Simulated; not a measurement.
Gas-phase electronic energies from the program, PBE0-D4/def2-TZVP geometries. CCSD(T)/CBS adds triple-zeta CCSD(T) − MP2 to the extrapolated MP2 energy (def2 sets, frozen cores). This one scheme is used for every species. Functionals use def2-TZVPP. Elements past krypton have def2 core potentials. For In outer-core shells are correlated without core-valence functions, which leaves a few kJ/mol of doubt a bond. One conformer a species, not always the lowest.

Reaction (ligand exchange at the Si–O bond): `[SiH3][O][In]([SH])[Cl]` + `C#CN` → `C#CN[SiH3]` + `[OH][In]([SH])[Cl]`

`[SiH3][O][In]([SH])[Cl]`:

Cartesian coordinates in Å:
```
Si -0.956 1.550 0.219
O -0.243 0.100 0.468
In 0.875 -1.154 -0.546
S 1.551 -3.152 0.487
Cl 1.432 -0.536 -2.696
H -2.436 1.398 0.258
H -0.545 2.495 1.292
H -0.575 2.130 -1.099
H 0.897 -2.831 1.618
```

`C#CN`:

Cartesian coordinates in Å:
```
C -1.127 -0.597 0.680
C -0.166 -0.081 0.176
N 0.929 0.514 -0.326
H -1.978 -1.055 1.121
H 1.594 -0.110 -0.758
H 0.749 1.330 -0.893
```

`C#CN[SiH3]`:

```xyz
9

C    -1.461    1.742   -0.644
C    -1.024    0.648   -0.406
N    -0.486   -0.544   -0.125
Si    1.143   -0.744    0.454
H    -1.858    2.705   -0.859
H    -1.084   -1.343   -0.264
H     1.315   -2.208    0.623
H     2.121   -0.212   -0.527
H     1.335   -0.043    1.748
```

`[OH][In]([SH])[Cl]`:

Cartesian coordinates in Å:
```
O -1.087 -0.859 -1.495
In -0.005 -0.023 -0.082
S -0.757 0.197 2.134
Cl 2.090 0.749 -0.728
H -0.628 -0.859 -2.340
H 0.387 0.794 2.511
```

```
             level  ΔE (eV)
         r2SCAN-D4     0.50
           ωB97X-V     0.52
CCSD(T)/def2-TZVPP     0.53
      HF/CBS(def2)     0.66
```

(1) What does CCSD(T)/CBS give? (An estimate is asked.)

Largest T1 diagnostic among the species: 0.015.

Results:

(1) The calculation gave: +0.53 eV. The listed levels differ from it by -0.03, -0.01, 0.00, 0.13 eV.

From PBE to PBE0 (25 % exact exchange), in def2-TZVPP and without D4, ΔE moves by +0.05 eV. In def2-TZVPP, CCSD(T) changes the Hartree–Fock value by −0.11 eV (the triples alone add −0.02 eV) and MP2 changes it by −0.13 eV.

CCSD(T)/CBS has its own doubt, a few kJ/mol and more with outer-core shells, so smaller differences from it don't rank the levels.

Wall-clock times of runs on species here (6 to 9 atoms): PBE0-D4/def2-TZVPP single point (4 runs), 0.6 to 7 s each on 2 threads; r2SCAN-D4/def2-TZVPP single point (4 runs), 0.95 to 8.5 s each on 2 threads; CCSD(T)/def2-TZVPP single point (4 runs), 3.3 to 44 s each on 2 threads, plus one NVIDIA H100 GPU for 2 of the runs; wB97X-V/def2-TZVPP single point (4 runs), 1.6 to 15 s each on 2 threads; PBE0-D4/def2-TZVP relaxation (4 runs), 4.1 to 39 s each on 2 threads, plus one NVIDIA H100 GPU for one of the runs; PBE0-D4/def2-TZVP vibrational analysis (2 runs), 15 to 92 s each on 2 threads. They ran on AMD EPYC 7B13 or AMD EPYC 7R13 (where recorded). Some hosts and some GPUs were shared with other jobs. The program was a development build.
